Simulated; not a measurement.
## Ligand exchange: Zr(CH3)2F2 + BH2F → Zr(CH3)F3 + BH2(CH3)

Gas-phase species: Zr(CH3)2F2, singlet; BH2F `BF`, singlet; Zr(CH3)F3, singlet; BH2(CH3), singlet. The partners trade CH3 for F: Zr–CH3 and B–F bonds give way to Zr–F and B–CH3.

Shapes, held fixed at every level: PBE0-D4/def2-TZVP. Programs: an electronic-structure code. The zero-point and thermal change to 298 K, harmonic and unscaled (PBE0-D4/def2-TZVP), is +1.9 kJ/mol.

Q: Estimate ΔH(298 K) of this reaction.

A: The highest level, CCSD(T)/def2-TZVPP, gives ΔH(298 K) = -81.9 kJ/mol; the levels span -90.5 to -81.9. The column of differences is taken from that level and isn't an error. No measured value is set beside it here. For atoms past krypton def2 sets carry core potentials with scalar relativity. Outer-core shells of Zr are correlated, in sets that cover them unevenly.

```tsv
level	kind	ΔH(298 K) (kJ/mol)	less CCSD(T)/def2-TZVPP
B3LYP-D4/def2-TZVPP	global hybrid	-87.0	-5.1
BHLYP-D4/def2-TZVPP	global hybrid	-85.4	-3.5
wB97M-V/def2-TZVPP	range-separated hybrid	-88.7	-6.8
MP2/def2-SVP	perturbation theory	-90.5	-8.6
MP2/def2-TZVPP	perturbation theory	-83.3	-1.4
CCSD/def2-SVP	coupled cluster or CI	-89.0	-7.1
CCSD(T)/def2-TZVPP	coupled cluster or CI	-81.9	0.0
```

Time and hardware: 24 timed runs behind this (inputs of 4 to 11 atoms) took 0.2 s to 5.3 min of wall time each (median 3.9 s), on 2 to 4 threads of Arm Neoverse V1 or Arm Neoverse V2 (where recorded). Some hosts were shared, and the program was a development build.
